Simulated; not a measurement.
FHInO (`[OH][In][F]`) radical. Charge 0, multiplicity 2. In takes the def2 core potential.

Cartesian coordinates in Å:
```
O 0.411 -1.035 -0.230
In -0.610 0.592 0.344
F 0.226 2.298 -0.135
H -0.027 -1.854 0.021
```

(1) What are the harmonic wavenumbers in cm⁻¹ at PBE0-D4/def2-TZVP (finite differences of forces, unscaled)? (Best estimate.)

(2) Is this a minimum?

(3) Give the ideal-gas thermochemistry at 298.15 K and 1 bar (rigid rotor, harmonic oscillator; point group Cs, symmetry number 1).

(4) And at 400, 500, 600, 800 and 1000 K?

(5) Rotational constants (cm⁻¹)?

Results:

(1) The calculation gave: 129, 261, 535, 566, 777, 3867.

(2) Yes, all 6 modes are real.

(3) Zero-point energy 36.7 kJ/mol; H(298) − E = 50.9 kJ/mol; entropy 304.4 J/(mol·K), of which translation 171.4, rotation 102.4, vibration 24.8, electronic 5.8; G(298) − E = -39.9 kJ/mol.

(4) 
```json
{"T (K)": "400", "H − E (kJ/mol)": "57.3", "S (J/mol/K)": "323.0", "G − E (kJ/mol)": "-71.9"}
{"T (K)": "500", "H − E (kJ/mol)": "64.1", "S (J/mol/K)": "338.0", "G − E (kJ/mol)": "-104.9"}
{"T (K)": "600", "H − E (kJ/mol)": "71.0", "S (J/mol/K)": "350.7", "G − E (kJ/mol)": "-139.4"}
{"T (K)": "800", "H − E (kJ/mol)": "85.3", "S (J/mol/K)": "371.2", "G − E (kJ/mol)": "-211.7"}
{"T (K)": "1000", "H − E (kJ/mol)": "100.0", "S (J/mol/K)": "387.6", "G − E (kJ/mol)": "-287.6"}
```

(5) 0.5509, 0.1626, 0.1255.

Wall times of runs on this molecule (4 atoms): PBE0-D4/def2-TZVP relaxation, 12 s; PBE0-D4/def2-TZVP vibrational analysis, 42 s. They ran on 2 threads of AMD EPYC 7R13. The hosts were shared with other jobs. The program was a development build.
